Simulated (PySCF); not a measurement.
**Level dependence for `BrCBr`, CH2Br2**

Geometry (Å), atoms numbered from 1 in this order:
```xyz
5

Br   -1.634    0.904    0.031
C    -0.020   -0.142    0.039
Br    1.590    0.895   -0.120
H     0.021   -0.686    0.988
H    -0.063   -0.829   -0.811
```

Two-component X2C with spin–orbit coupling, PySCF, PBE0-D3(BJ)/def2-SVP geometry. At PBE0/pcSseg-1 (x2c-TZVPall-2c with free s on Br), spin–orbit X2C: σ(Br, atom 1), ppm = 2389; σ(C2), ppm = 161.8; Vzz(Br, atom 1), au = 8.407.

Question: How do these values move with PBE0/pcJ-1 (dyall-v2z on Br), spin–orbit X2C; PBE/pcJ-1 (dyall-v2z on Br), spin–orbit X2C; PBE0/pcJ-2 (dyall-v3z on Br), spin–orbit X2C; B3LYP/pcJ-1 (dyall-v2z on Br), spin–orbit X2C; BHandHLYP/pcJ-1 (dyall-v2z on Br), spin–orbit X2C; KT2/pcJ-1 (dyall-v2z on Br), spin–orbit X2C?

Answer: 
| level | σ(Br, atom 1), ppm | σ(C2), ppm | Vzz(Br, atom 1), au | basis functions |
| --- | --- | --- | --- | --- |
| PBE0/pcJ-1 (dyall-v2z on Br), spin–orbit X2C | 2405 | 165.5 | 8.653 | 213 |
| PBE/pcJ-1 (dyall-v2z on Br), spin–orbit X2C | 2300 | 157.3 | 8.528 | 213 |
| PBE0/pcJ-2 (dyall-v3z on Br), spin–orbit X2C | 2385 | 163.3 | 8.442 | 355 |
| B3LYP/pcJ-1 (dyall-v2z on Br), spin–orbit X2C | 2333 | 161.1 | 8.741 | 213 |
| BHandHLYP/pcJ-1 (dyall-v2z on Br), spin–orbit X2C | 2448 | 171.0 | 8.831 | 213 |
| KT2/pcJ-1 (dyall-v2z on Br), spin–orbit X2C | 2332 | 165.5 | 8.246 | 213 |

σ(Br, atom 1), ppm: from 2300 (PBE/pcJ-1 (dyall-v2z on Br), spin–orbit X2C) to 2448 (BHandHLYP/pcJ-1 (dyall-v2z on Br), spin–orbit X2C). σ(C2), ppm: from 157.3 (PBE/pcJ-1 (dyall-v2z on Br), spin–orbit X2C) to 171.0 (BHandHLYP/pcJ-1 (dyall-v2z on Br), spin–orbit X2C). Vzz(Br, atom 1), au: from 8.246 (KT2/pcJ-1 (dyall-v2z on Br), spin–orbit X2C) to 8.831 (BHandHLYP/pcJ-1 (dyall-v2z on Br), spin–orbit X2C).

Timing: 7 timed runs behind this (inputs of 5 atoms) took 15 s to 4.1 min of wall time each (median 59 s), on one thread of various Arm Neoverse and Intel Xeon processors. For example: KT2/pcJ-1 Br:dyall-v2z NMR shielding, 15 s; PBE/pcJ-1 Br:dyall-v2z NMR shielding, 24 s; B3LYP/pcJ-1 Br:dyall-v2z NMR shielding, 54 s; BHandHLYP/pcJ-1 Br:dyall-v2z NMR shielding, 59 s; PBE0/pcJ-1 Br:dyall-v2z NMR shielding, 1.8 min; PBE0/pcJ-2 Br:dyall-v3z NMR shielding, 4.1 min. This isn't a like-for-like benchmark. The hosts were shared with other jobs, which can slow a run.
